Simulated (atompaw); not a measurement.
## Building the PAW (atompaw) potential for lawrencium (PBEsol, scalar-relativistic).

```json
{
 "Element": "Lr (Z = 103)",
 "Generator": "atompaw 4.2.0.5",
 "Type": "PAW",
 "Functional": "PBEsol",
 "Relativity": "scalar-relativistic",
 "Frozen core": "[Xe] 4f14 5d10",
 "Valence charge": "25",
 "Reference configuration": "5f14 6s2 6p6 6d0 7s2 7p1",
 "Partial waves": "6s (bound): rc 1.75 bohr; 7s (bound): rc 1.65 bohr; 6p (bound): rc 1.90 bohr; 7p (bound): rc 2.20 bohr; 6d (bound, empty): rc 2.20 bohr; 6d channel at 0.7 Ry: rc 2.20 bohr; 5f (bound): rc 0.90 bohr; 5f channel at -0.65 Ry: rc 0.90 bohr",
 "Local potential": "bessel scheme, radius 1.75 bohr",
 "Core correction": "smooth core density matched at 1.90 bohr",
 "Augmentation charge": "besselshape compensation charge, radius 1.75 bohr; PAW radius 2.20 bohr; waves and projectors: custom polynom gramschmidtortho"
}
```

- Cutoffs needed: 230 Ry and over 300 Ry (the cutoffs (Ry, on a coarse ladder) from which the occupation-weighted sum of valence levels, in a spherical-Bessel basis at the reference potential, stays within 10 and 1 mRy of its value at 400 Ry)
- Ghost test: no extra level below or beside the all-electron valence levels (s, p, d, f tested) (spherical-Bessel basis up to 400 Ry, 20 bohr box)
- Lowest eigenvalue of the overlap operator: 0.15 (s channel)
- Overlap eigenvalues printed by atompaw (projector basis): 0.0477, 0.163, 0.701, 1.12, 2.58, 7.96, 22, 703
- Share of each valence orbital outside the PAW sphere: 6s 1 %, 7s 86 %, 6p 9 %, 7p 97 %, 6d 64 %, 5f 2 %

The atompaw run behind this took 10 s of wall time on one thread (processor not recorded).
